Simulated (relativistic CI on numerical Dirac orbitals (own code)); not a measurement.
# Cm92+: sensitivity of the levels to the model

Base calculation: Dirac-Coulomb-Breit CI, KLI orbitals optimised for each configuration, model QED (radiative potential, 1s self-energy scaled to tabulated hydrogen-like ionisation energies), unscaled Slater integrals.

Configuration list (outside the closed core 1s2): 2s2, 2s.2p, 2p2, 2p.3s, 2p.3p, 2s.3s, 2s.3p, 2s.3d, 2s.4s, 2s.4p, 2s.4d, 2s.4f, 2s.5s, 2s.5p, 3s2, 2s.5d, 2s.5f, 2s.5g, 3s.3p, 3p2. Levels of other configurations are missing.

Variants: (1) one mean potential for all configurations. Shifts of the energy above 2s2 1S_0, in eV, for the lowest level and the first level of each name with at least 55 % of one term (blank where a level changes its place among those of its configuration and J or its character, or is not in the variant):

```
      Level     Base  Δ(1)
   2s2 1S_0      0.0   0.0
2s.2p 3P°_0    283.7  +0.2
2s.2p 3P°_1    324.8  +0.2
   2p2 3P_0    773.1  +1.2
2s.2p 3P°_2   5378.7  +0.2
2s.2p 1P°_1   5509.7  +0.2
   2p2 3P_1   5800.3  +0.9
   2p2 1D_2   5815.5  +0.8
   2p2 3P_2  10921.7  +0.6
   2p2 1S_0  11020.0  +0.6
 2s.3s 3S_1  20690.8  -0.8
 2s.3s 1S_0  20747.4  -0.4
2s.3p 3P°_1  20813.8  -0.5
2s.3p 3P°_0  20817.5  -0.5
```

At this charge energies of transitions that change n are usually good to better than 1 %, and those within a shell (Δn = 0) to a few per cent.

Ionisation energy from the two ground configurations alone: base 35996 eV. The NIST ASD value (theoretical) is 36000 eV.

LS names give the leading component of a level, which can be under half, so a name can repeat, a term be missing and a line seem to break the LS rules.

Timing: of two timed runs behind this, the shorter needed 1.9 s of wall time and the longer 2.2 s, on one thread (processor not recorded).
